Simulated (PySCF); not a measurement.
## Simulated characterisation data

PySCF 2.14 calculation with coordinates at the GFN2-xTB level and σ from GIAO-PBE0/pcSseg-1; rapidly exchanging positions averaged, in vacuum, single conformer, non-relativistic Hamiltonian.

Chemical shifts δ = σref − σ; TMS for 1H (σ = 31.72 ppm) and 13C (σ = 186.93 ppm), all at this level. Where no couplings were computed, multiplicities follow the n + 1 count of equivalent neighbours, and m marks all less simple cases (inequivalent or close neighbours, rings, F or P nearby). Shifts are as computed. Against solution values, carbons near 30 ppm lie about +3 ppm off and those near 130 ppm about +5 ppm. Of 1309 compounds with measured shifts, 239 miss one by over three times the rms of a fit or turn the order of signals round; such compounds aren't used in these exercises. OH and NH positions are gas-phase values without hydrogen bonding to other molecules.

**1.** `C#C[Si@]([SiH3])(C#N)NC`, C₄H₈N₂Si₂. 1H NMR (400 MHz, computed): δ 3.54 (s, 3H), 3.04 (s, 3H), 2.18 (s, 1H), 0.33 (br s, 1H). 13C{1H} NMR (computed): δ 124.6, 103.8, 89.1, 33.0.

**2.** `N(C1=C[C@H]1C#N)([SiH3])[SiH3]`, C₄H₈N₂Si₂. 1H NMR (400 MHz, computed): δ 5.30 (d, 1H), 4.90 (s, 6H), 2.19 (m, 1H). 13C{1H} NMR (computed): δ 128.8 (C), 127.2 (C), 70.6 (CH), 7.0 (CH).

**3.** `InChI=1S/C4H8N2Si2/c1-6-8-3-2-7-4-5/h6H,7-8H2,1H3`. 1H NMR (400 MHz, computed): δ 5.04 (s, 2H), 4.70 (s, 2H), 2.81 (s, 3H), -0.06 (br s, 1H). 13C{1H} NMR (computed): δ 124.2, 121.5, 104.3, 31.8.

Time and hardware: 3 timed runs behind this (PBE0/pcSseg-1 NMR shielding; inputs of 16 atoms) took 54 to 70 s of wall time each, on one thread of Arm Neoverse N1. The hosts were shared with other jobs, which can slow a run.
